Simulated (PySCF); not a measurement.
A mixed set of molecules. Theory: TDDFT PBE0/def2-SVPD, vertical, gas phase, core orbitals frozen in the response in PySCF. Geometries: GFN2-xTB; one conformer of each isolated species. Triplets are in the Tamm–Dancoff approximation. 'Strongest' means the level of largest summed f among the lowest 6 singlets; it needn't be the same kind of state in each.

**Question.** Rank by computed HOMO–LUMO gap, highest first.
A. `[H]/N=C\c1ccc(C(F)F)o1`
B. `[H]/N=C\[C@@H]1CC=NCC1`
C. `CO[SiH2]OCC(F)F`
D. `[H]/N=C\[C@@]12C[C@@H]1[C@@H]2CN`
E. `C(/CCCC)(=N\[H])C#N`
F. `CCc1ccn(C)n1`
G. `CCc1[nH]ncc1C`
H. `C=C[C@@H]1CO[C@@H]1F`

**Answer.** C (8.48 eV), H (7.68 eV), F (7.38 eV), G (6.95 eV), B (6.73 eV), E (6.50 eV), D (6.19 eV), A (5.43 eV).

```csv
SMILES,gap (eV),HOMO (eV),f (S1),strongest (eV),LUMO (eV),first f ≥ 0.01 (nm),S1 mainly
CO[SiH2]OCC(F)F,8.48,-8.08,0.004,8.05,0.41,165,H→L (87%)
C=C[C@@H]1CO[C@@H]1F,7.68,-7.81,0.073,7.34,-0.14,175,H-1→L (72%)
CCc1ccn(C)n1,7.38,-6.82,0.135,6.42,0.56,193,H→L (83%)
CCc1[nH]ncc1C,6.95,-6.55,0.036,6.42,0.41,207,H→L (87%)
[H]/N=C\[C@@H]1CC=NCC1,6.73,-6.99,0.003,7.04,-0.26,205,H→L (63%)
[H]/N=C(\C#N)CCCC,6.50,-8.44,0.005,6.58,-1.95,197,H→L (98%)
[H]/N=C\[C@@]12C[C@@H]1[C@@H]2CN,6.19,-6.71,0.005,5.45,-0.52,227,H-1→L (88%)
[H]/N=C\c1ccc(C(F)F)o1,5.43,-7.32,0.002,5.05,-1.89,246,H-1→L (96%)
```

H and L stand for HOMO and LUMO.

- `CO[SiH2]OCC(F)F`: Löwdin shares by element: HOMO oxygen 42% or more, hydrogen 19% or more, silicon 16% (atoms not listed hold the other 22%); LUMO silicon 19%, hydrogen 17% or more, carbon 11% or more (atoms not listed hold the other 53%).
- `C=C[C@@H]1CO[C@@H]1F`: Löwdin shares by element: HOMO carbon 80% or more (atoms not listed hold the other 20%); LUMO carbon 67% or more, hydrogen 11% or more (atoms not listed hold the other 22%).
- `CCc1ccn(C)n1`: Löwdin shares by element: HOMO carbon 42% or more, nitrogen 32% (atoms not listed hold the other 26%); LUMO nitrogen 38%, carbon 32% or more (atoms not listed hold the other 30%).
- `CCc1[nH]ncc1C`: Löwdin shares by element: HOMO carbon 48% or more, nitrogen 29% (atoms not listed hold the other 23%); LUMO carbon 34% or more, nitrogen 8% or more (atoms not listed hold the other 58%).
- `[H]/N=C\[C@@H]1CC=NCC1`: Löwdin shares by element: HOMO nitrogen 47% or more, carbon 27% or more (atoms not listed hold the other 27%); LUMO nitrogen 34%, carbon 32% or more (atoms not listed hold the other 34%).
- `[H]/N=C(\C#N)CCCC`: Löwdin shares by element: HOMO nitrogen 60% or more, carbon 17% or more, hydrogen 8% or more; LUMO nitrogen 50%, carbon 40% or more.
- `[H]/N=C\[C@@]12C[C@@H]1[C@@H]2CN`: Löwdin shares by element: HOMO nitrogen 35% or more, carbon 29% or more (atoms not listed hold the other 36%); LUMO carbon 51% or more, nitrogen 30% or more (atoms not listed hold the other 19%).
- `[H]/N=C\c1ccc(C(F)F)o1`: Löwdin shares by element: HOMO carbon 55% or more, nitrogen 14% (atoms not listed hold the other 31%); LUMO carbon 42% or more, nitrogen 20% (atoms not listed hold the other 38%).

Without π bonds the low states may be Rydberg-like; a valence basis with one diffuse set may place them up to an eV too high.

Run times: 8 timed runs behind this (TDDFT PBE0/def2-SVPD; inputs of 14 to 18 atoms) took 33 to 78 s of wall time each (median 43 s), on one thread of various AMD EPYC, Arm Neoverse and Intel Xeon processors. The hosts were shared with other jobs, which can slow a run.
